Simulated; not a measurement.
[Co(CO)4]- (CoC4O4⁻). The state is a singlet with charge -1. Geometry r2SCAN-D4/def2-SVPD; atoms count from 1.

```tsv
atom	x (Å)	y (Å)	z (Å)
Co1	0.000	0.001	0.001
C2	-0.981	1.164	-0.880
O3	-1.633	1.936	-1.466
C4	1.442	0.798	0.619
O5	2.399	1.327	1.029
C6	0.469	-1.305	-1.081
O7	0.778	-2.171	-1.800
C8	-0.928	-0.656	1.343
O9	-1.545	-1.093	2.233
```

The restricted singlet is unstable towards broken spin symmetry in Hartree–Fock (as tested in another run); at PBE0-D4/def2-TZVPD this wasn't settled.

**Question.** Estimate the Mulliken populations from the PBE0/def2-TZVPD orbitals of the program.

**Answer.** 
```
atom  charge (e)  d electrons
 Co1        0.05         7.61
  C2        0.05            –
  O3       -0.31            –
  C4        0.05            –
  O5       -0.31            –
  C6        0.05            –
  O7       -0.31            –
  C8        0.05            –
  O9       -0.31            –
```
Mulliken values and Mayer orders depend strongly on the basis. With diffuse functions, as here, like atoms can get unlike values, and bond orders can come out too low or too high.

**Question.** And the Mayer bond orders between bonded heavy atoms (over 0.3)?

**Answer.** Co1–C2 1.23 (1.76 Å); Co1–C4 1.23 (1.76 Å); Co1–C6 1.23 (1.76 Å); Co1–C8 1.23 (1.76 Å); C2–O3 1.98 (1.17 Å); C4–O5 1.98 (1.17 Å); C6–O7 1.98 (1.17 Å); C8–O9 1.98 (1.17 Å).
